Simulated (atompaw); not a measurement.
## Mn (Z = 25): PAW (atompaw) pseudisation with PBEsol, scalar-relativistic reference atom.

atompaw 4.2.0.5 input, output lines left out:

```
Mn 25
GGA-PBESOL scalarrelativistic loggrid 1500 logderivrange -8 5 326
4 4 3 0 0 0
4 0 1.5
4 1 0.5
3 2 5
0 0 0
c
c
v
v
c
v
v
v
2
1.90 1.90 1.50 1.45
n
n
y
0.45
n
custom rrkj gramschmidtortho besselshape
3 0 troulliermartins
1.00
1.90
1.10
1.90
1.35
1.90
```

All-electron outer shells of the reference configuration (PBEsol, scalar-relativistic, ld1.x):

| shell | level (eV) | outermost node (bohr) | outermost maximum (bohr) |
| --- | --- | --- | --- |
| 2s | -743.91 | 0.08 | 0.23 |
| 2p | -630.56 | – | 0.19 |
| 3s | -86.48 | 0.34 | 0.74 |
| 3p | -55.32 | 0.31 | 0.75 |
| 3d | -7.60 | – | 0.76 |
| 4s | -5.65 | 1.05 | 2.47 |
| 4p | -1.76 | 1.16 | 3.34 |

Task: Does the generator finish with these settings?

Result: Yes, a potential is produced.

Task: Estimate the cutoffs (Ry, on a coarse ladder) from which the occupation-weighted sum of valence levels, in a spherical-Bessel basis at the reference potential, stays within 10 and 1 mRy of its value at 400 Ry.

Result: 70 Ry and 140 Ry.

Task: What does a ghost test show?

Result: Ghost state, extra bound levels that the all-electron valence spectrum of the same l lacks: p at -2.79 eV. A true bound ghost makes a file unfit for plane-wave use.

Task: Is the overlap operator S = 1 + Σ q|β⟩⟨β| positive definite (Bessel basis up to 400 Ry)?

Result: Yes: its lowest eigenvalue is 0.06 (s channel).

Cost: the atompaw run behind this took 13 s on one thread of Intel Xeon Platinum 8259CL. Command: `atompaw < Mn.input > Mn.log`. The machine was shared with other jobs.
